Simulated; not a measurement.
Program: an electronic-structure code.

The input (input.yaml):

```yaml
crystal:
  periodic: [false, false, false]
  atoms:
    - { symbol: Zn, position_ang: [-0.123606, -0.245887, 0.16708] }
    - { symbol: O, position_ang: [-0.342268, -0.03427, 1.957147] }
    - { symbol: H, position_ang: [-1.234274, 0.206922, 2.235992] }
    - { symbol: O, position_ang: [-0.355385, -0.426212, -1.609004] }
    - { symbol: H, position_ang: [0.479618, -0.422497, -2.093662] }
    - { symbol: S, position_ang: [2.522955, -0.700018, 0.923495] }
    - { symbol: H, position_ang: [2.427639, -2.048171, 0.994689] }
    - { symbol: H, position_ang: [1.890921, -0.512766, 2.108164] }
basis:
  gaussian: { orbitals: def2-mTZVP }
hamiltonian:
  xc: b3lyp
  dispersion: d4
neb:
  order_check: false
  images: 7
  f_tol: 0.03
  max_iterations: 6
  final_atoms:
    - { symbol: Zn, position_ang: [1.10524656, -0.64219175, 0.28579267] }
    - { symbol: O, position_ang: [-0.13639077, 0.31027059, 1.84756442] }
    - { symbol: H, position_ang: [-0.88729505, 0.35296305, 1.22459809] }
    - { symbol: O, position_ang: [-0.42535069, -0.32369043, -0.67025248] }
    - { symbol: H, position_ang: [-0.41459243, -0.41499029, -1.62882388] }
    - { symbol: S, position_ang: [3.06142967, -1.27133745, 1.05262038] }
    - { symbol: H, position_ang: [3.39830216, -1.9966301, -0.04237116] }
    - { symbol: H, position_ang: [-0.43574944, -0.19729262, 2.61477296] }
  initial_path:
    images:
      - { positions_ang: [[-0.123606, -0.245887, 0.16708], [-0.342268, -0.03427, 1.957147], [-1.234274, 0.206922, 2.235992], [-0.355385, -0.426212, -1.609004], [0.479618, -0.422497, -2.093662], [2.522955, -0.700018, 0.923495], [2.427639, -2.048171, 0.994689], [1.890921, -0.512766, 2.108164]] }
      - { positions_ang: [[-0.09128023, -0.18298436, 0.12500094], [-0.25497582, -0.02265161, 2.00254865], [-1.15209802, 0.09075477, 2.29629046], [-0.26536617, -0.31958316, -1.65455994], [0.42188502, -0.54711477, -2.10166573], [2.47937482, -0.69275679, 0.89509597], [2.40413337, -2.03876879, 1.05008315], [1.72392705, -0.46979427, 2.07110749]] }
      - { positions_ang: [[-0.05895446, -0.12008172, 0.08292188], [-0.16768365, -0.01103321, 2.0479503], [-1.06992205, -0.02541246, 2.35658892], [-0.17534735, -0.21295432, -1.70011588], [0.36415203, -0.67173255, -2.10966946], [2.43579464, -0.68549559, 0.86669695], [2.38062773, -2.02936659, 1.10547731], [1.5569331, -0.42682255, 2.03405098]] }
      - { positions_ang: [[-0.02662869, -0.05717908, 0.04084282], [-0.08039147, 0.00058518, 2.09335196], [-0.98774607, -0.1415797, 2.41688739], [-0.08532852, -0.10632549, -1.74567182], [0.30641905, -0.79635032, -2.11767319], [2.39221447, -0.67823438, 0.83829792], [2.3571221, -2.01996438, 1.16087146], [1.38993915, -0.38385082, 1.99699446]] }
      - { positions_ang: [[0.00569708, 0.00572355, -0.00123624], [0.00690071, 0.01220357, 2.13875361], [-0.90557009, -0.25774693, 2.47718585], [0.0046903, 0.00030335, -1.79122775], [0.24868606, -0.9209681, -2.12567692], [2.34863429, -0.67097318, 0.8098989], [2.33361646, -2.01056217, 1.21626561], [1.2229452, -0.3408791, 1.95993795]] }
      - { positions_ang: [[0.28058445, -0.15625527, 0.07052098], [-0.02892216, 0.08672033, 2.06595631], [-0.90100133, -0.10506943, 2.16403891], [-0.10281995, -0.08069509, -1.51098394], [0.08286644, -0.79447364, -2.00146366], [2.52683313, -0.82106425, 0.87057927], [2.59978789, -2.00707916, 0.90160642], [0.80827154, -0.30498248, 2.1236467]] }
      - { positions_ang: [[0.55547182, -0.3182341, 0.14227821], [-0.06474503, 0.16123708, 1.99315901], [-0.89643257, 0.04760806, 1.85089197], [-0.2103302, -0.16169354, -1.23074012], [-0.08295319, -0.66797919, -1.8772504], [2.70503198, -0.97115531, 0.93125964], [2.86595931, -2.00359614, 0.58694723], [0.39359788, -0.26908586, 2.28735546]] }
      - { positions_ang: [[0.83035919, -0.48021292, 0.21403544], [-0.1005679, 0.23575383, 1.92036172], [-0.89186381, 0.20028555, 1.53774503], [-0.31784044, -0.24269198, -0.9504963], [-0.24877281, -0.54148474, -1.75303714], [2.88323082, -1.12124638, 0.99194001], [3.13213073, -2.00011312, 0.27228803], [-0.02107578, -0.23318924, 2.45106421]] }
      - { positions_ang: [[1.10524656, -0.64219175, 0.28579267], [-0.13639077, 0.31027059, 1.84756442], [-0.88729505, 0.35296305, 1.22459809], [-0.42535069, -0.32369043, -0.67025248], [-0.41459243, -0.41499029, -1.62882388], [3.06142967, -1.27133745, 1.05262038], [3.39830216, -1.9966301, -0.04237116], [-0.43574944, -0.19729262, 2.61477296]] }
  spring: -5.0
```

Run as:

```bash
$ dft run input.yaml --threads 4 --pin off --max-ram 5120MiB --backend cpu --events-out ev --progress --plain --runs-dir out
```

**Question.** What does the program answer?

**Answer.** The program refused the input.

```
Error: invalid value for `neb.spring`: must be finite and > 0; got -5 eV/Å²
```

Run time: the B3LYP-D4/def2-mTZVP path search behind this (8 atoms in its input) lasted 0.03 s of wall time on 4 threads of Intel Xeon Platinum 8259CL (Skylake/Cascade Lake). The host was shared with other jobs. The program was a development build.
